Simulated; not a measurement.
Isolated molecules relaxed with PBE0-D4/def2-TZVP; ΔE leaves out vibrations. CCSD(T)/CBS is the MP2 limit (def2-TZVPP, def2-QZVPP) plus CCSD(T) − MP2 in def2-TZVPP, frozen cores. Functionals use def2-TZVPP. B3LYP here is the variant with VWN-RPA as its local correlation; programs differ in this. For Br outer-core shells are correlated without core-valence functions, which leaves a few kJ/mol of doubt a bond. Scalar relativity is left out up to krypton. Each species was taken in one conformer, which may not be the lowest.

Reaction (ligand exchange at the Si–C bond): `BCC(O)[SiH3]` + `[OH][Al]([OH])[Br]` → `[OH][Al]([Br])[O][SiH3]` + `BCCO`

CCSD(T)/CBS gives -127.8 kJ/mol.

Q: Another level gave -128.6 kJ/mol. Which?
A. B2PLYP/def2-TZVPP
B. PBE0-D4/def2-TZVPP
C. B3LYP-D4/def2-TZVPP
D. PBE/def2-TZVPP

A: C. B3LYP-D4 -128.6, PBE0-D4 -119.4, PBE -112.8, B2PLYP -133.5 kJ/mol.

Largest T1 diagnostic among the species: 0.011.

From PBE to PBE0 (25 % exact exchange), in def2-TZVPP and without D4, ΔE moves by −9.2 kJ/mol. In def2-TZVPP, CCSD(T) changes the Hartree–Fock value by +31.1 kJ/mol (the triples alone add +4.9 kJ/mol) and MP2 changes it by +30.2 kJ/mol.

CCSD(T)/CBS has its own doubt, a few kJ/mol and more with outer-core shells, so smaller differences from it don't rank the levels.

Wall times of runs on species here (6 to 14 atoms): PBE0-D4/def2-TZVPP single point (4 runs), 1.6 to 4.5 s each; PBE0-D4/def2-TZVP vibrational analysis (3 runs), 74 s to 1.7 min each. They ran on 2 to 4 threads of Arm Neoverse V1 or Intel Xeon 6975P-C (where recorded). Some hosts were shared, and the program was a development build.
